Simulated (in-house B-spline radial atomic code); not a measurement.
# Ionising Lr VIII (Lr7+) with different functionals

Computed with an all-electron radial atomic-structure program (B-spline basis): four-component Dirac-Coulomb Hamiltonian, Fermi nucleus of rms radius 5.94651 fm, spin-restricted, spherical fractional occupations for the functionals, and exact exchange of hybrids averaged over the configuration. The ionisation energy is the difference of two self-consistent energies, [Rn] 5f10 → [Rn] 5f9, without Breit or QED terms; ε is the level of the shell that loses the electron (mean over j). The electron is taken from both j subshells in proportion to 2j + 1, so the result is a j average, not the step between ground levels.

```tsv
method	rung	ΔSCF (eV)	-ε(5f) (eV)
PBE0	global hybrid	124.93	117.46
BHandHLYP	global hybrid	?	?
CAM-B3LYP	range-separated hybrid	124.76	118.66
LC-wPBE	range-separated hybrid	?	?
```

Question: What does BHandHLYP give?

Answer: ΔSCF 124.40 eV, and -ε(5f) = 120.34 eV.

Question: What does LC-wPBE give?

Answer: ΔSCF 124.94 eV, and -ε(5f) = 119.68 eV.

Question: Among the functionals, which spreads more, the ΔSCF values or the orbital energies?

Answer: The orbital energies: ΔSCF values span about 0.54 eV and the orbital energies 2.88 eV; here energy differences depend much less on the functional than eigenvalues do.

Question: How do they compare with the NIST value?

Answer: NIST lists 121 eV ± 2.1 (tabulated theory, ground level to ground level). Errors run from +3.40 to +3.94 eV; all lie within about twice that uncertainty, so the table can't rank the methods.

Time and hardware: 4 timed runs behind this needed 2 to 6.9 s of wall time each, on one thread (processor not recorded).
